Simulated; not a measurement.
Task: Name a neutral molecule of C, O, Si and H with HOMO energy (PBE/def2-TZVPP) between -5.20 and -4.90 eV and HOMO energy (B3LYP/def2-TZVPP) between -6.30 and -6.00 eV (PBE0-D4/def2-TZVP geometry).

Result: `O=C1C[SiH]1[SiH3]` (-5.16 eV, -6.15 eV); `[SiH3]C1=CO1` (-5.01 eV, -6.09 eV); `CC1[SiH2]C1=O` (-5.11 eV, -6.14 eV); `CC1(O)C[SiH2]1` (-5.20 eV, -6.17 eV); `O=C1C[SiH]1O` (-5.01 eV, -6.13 eV); `COC#CO[SiH3]` (-5.00 eV, -6.06 eV). Other molecules can fit too; these were computed, each in one conformer that needn't be the lowest.

B3LYP here is the variant with VWN-RPA as its local correlation; programs differ in this.

Wall-clock times of runs on species here: PBE0-D4/def2-TZVP vibrational analysis (4 runs), 1.7 to 2.9 min each. They ran on 2 to 4 threads of Arm Neoverse V1 (where recorded). Some shared hosts; development build.
